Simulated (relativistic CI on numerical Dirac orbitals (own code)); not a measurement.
## Sensitivity of the levels of At¹⁰⁺ to α and to the nuclear radius

Method of calculation: Dirac-Coulomb-Breit CI, separate exchange-only KLI orbitals for each configuration, derivatives by finite differences, unscaled Slater integrals, QED left out (own radial code, finite nucleus).

CI space (outside the closed core [Kr] 4d10 4f14): 5s²5p⁶5d⁷, 5s²5p⁶5d⁶6s, 5s²5p⁶5d⁶5f, 5s²5p⁵5d⁸, 5s²5p⁶5d⁵6s², 5s²5p⁴5d⁹, 5s5p⁶5d⁸, 5s²5p⁶5d⁶6d. Levels of other configurations are missing.

With x = (α/α₀)² − 1 an excitation energy changes as ω = ω₀ + qx; K = 2q/ω₀ is the relative enhancement. Terms are leading LS components, so labels can repeat. The field-shift factor is F = δν/δ⟨r²⟩ for the transition from the lowest level.

Lowest level 5s²5p⁶5d⁷ ⁴F9/2.

```csv
Level,ω₀ (cm⁻¹),q (cm⁻¹),F (GHz/fm²)
5s²5p⁶5d⁷ ²P3/2,15547,-1145,0.383
5s²5p⁶5d⁷ ²D5/2,21391,4495,1.49
5s²5p⁶5d⁷ ⁴F7/2,30600,33580,3.38
5s²5p⁶5d⁷ ⁴F3/2,42251,34290,4.46
5s²5p⁶5d⁷ ²G9/2,44506,30380,3.4
5s²5p⁶5d⁷ ⁴P5/2,44584,35200,4.9
5s²5p⁶5d⁷ ⁴P1/2,48496,32580,3.93
5s²5p⁶5d⁷ ²H11/2,56750,31840,3.64
5s²5p⁶5d⁷ ²G7/2,60019,36370,4.97
5s²5p⁶5d⁷ ²F5/2,70583,28860,5.39
5s²5p⁶5d⁷ ²D5/2,74986,62830,7.28
5s²5p⁶5d⁷ ⁴P3/2,76068,64180,7.6
5s²5p⁶5d⁷ ²P1/2,84909,67260,7.01
5s²5p⁶5d⁷ ²H9/2,88436,65830,7.37
5s²5p⁶5d⁷ ²D3/2,90805,39990,6.83
5s²5p⁶5d⁷ ²F7/2,94837,60790,7.86
5s²5p⁶5d⁷ ²D5/2,125683,64190,9.36
5s²5p⁶5d⁷ ²D3/2,126274,93440,10.2
5s²5p⁶5d⁶6s ⁶D9/2,337294,-160600,378
5s²5p⁶5d⁶6s ⁴P5/2,350987,-158800,376
5s²5p⁶5d⁶6s ⁶D7/2,351542,-153700,368
5s²5p⁶5d⁶6s ⁶D3/2,358541,-152700,371
5s²5p⁶5d⁶6s ⁶D1/2,365847,-140700,380
```

At this charge energies of transitions that change n are usually good to better than 1 %, and those within a shell (Δn = 0) to a few per cent. Terms inside the open d or f shell come out 10 to 20 % too wide with unscaled integrals. Levels and lines within the n = 5 or 6 shells can be off by up to 10 % or somewhat more, and those that change n by about 2 %, since core polarisation is missing.

Problem. Which transition from the lowest level has the largest |K|?

Solution. 5s²5p⁶5d⁷ ⁴F7/2 at 30600 cm⁻¹, K = 2.19.
